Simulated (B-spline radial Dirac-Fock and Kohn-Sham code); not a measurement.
**Pa⁵⁺: photoemission with 1100 eV photons**

System: Pa⁵⁺, [Xe] 4f14 5d10 6s2 6p6.

Calculated with a radial finite-basis atomic code, using a relativistic central-field model (Hartree-Slater potential of the initial state, Latter tail, multipole expansion of the photon field, Dirac-Fock thresholds). The asymmetry parameter β is from the dipole term alone. Kinetic energies are from the vacuum level.

| subshell | electrons | binding (eV) | kinetic (eV) | σ (kb) | β |
| --- | --- | --- | --- | --- | --- |
| 4p3/2 | 4 | 1077.1 | 22.95 | 152 | -0.36 |
| 4d3/2 | 4 | 816.6 | 283.4 | 205 | 0.06 |
| 4d5/2 | 6 | 776.5 | 323.5 | 328 | 0.45 |
| 4f5/2 | 6 | 432.4 | 667.6 | 587 | 0.77 |
| 4f7/2 | 8 | 422.5 | 677.5 | ? | ? |
| 5s | 2 | 376.7 | 723.3 | 15.5 | 1.59 |
| 5p1/2 | 2 | 311.8 | 788.2 | 12.7 | 1.12 |
| 5p3/2 | 4 | 261.4 | 838.6 | 46.6 | 1.14 |
| 5d3/2 | 4 | 162.3 | 937.7 | 47.5 | 0.86 |
| 5d5/2 | 6 | 154.7 | 945.3 | 71.9 | 1.14 |
| 6s | 2 | 105.2 | 994.8 | 3.99 | 1.65 |
| 6p1/2 | 2 | 82.85 | 1017.1 | 3.02 | 1.28 |
| 6p3/2 | 4 | 72.53 | 1027.5 | 10.1 | 1.24 |

Q: What are σ and β for 4f7/2?

A: σ = 757 kb, the largest of all subshells and 34 % of the total, and β = 0.80.
